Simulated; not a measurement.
Polarisability of neutral mendelevium, [Rn] 5f13 7s2, at imaginary frequency. Calculated with a radial shooting solver on a logarithmic mesh with Libxc functionals: non-relativistic Kohn-Sham, LB94 model potential, spin-unpolarised, spherical densities, point nucleus; relativity is left out, which matters for an element this heavy. Response by self-consistent Sternheimer equations with the Hartree and adiabatic LDA kernel.

w (hartree),alpha1(iw) (bohr^3)
0.00266,166.0
0.0143,163.5
0.0360,151.3
0.0697,122.1
0.118,83.05
0.186,50.23
0.280,29.51
0.413,17.92
0.605,11.43
0.892,7.457
1.35,4.720
2.12,2.751
3.59,1.392
6.94,0.5399
17.5,0.1221

Static values: alpha1 = 166.1 bohr^3 (24.61 angstrom^3; uncoupled 308.5). C6 = 2556, triple-dipole C9 = 304400 atomic units. One-pole (London) frequency 4 C6 / (3 alpha1^2) = 0.124 hartree, against 0.223 for minus the highest occupied eigenvalue. Recommended static value: 109 bohr^3 (Schwerdtfeger and Nagle, 2023 table).

Beside tabulated values, note that spin-unpolarised runs miss the spin-polarisation part of the exchange energy of open shells.

Timing: the run behind this took 1.2 s on one thread (processor not recorded).
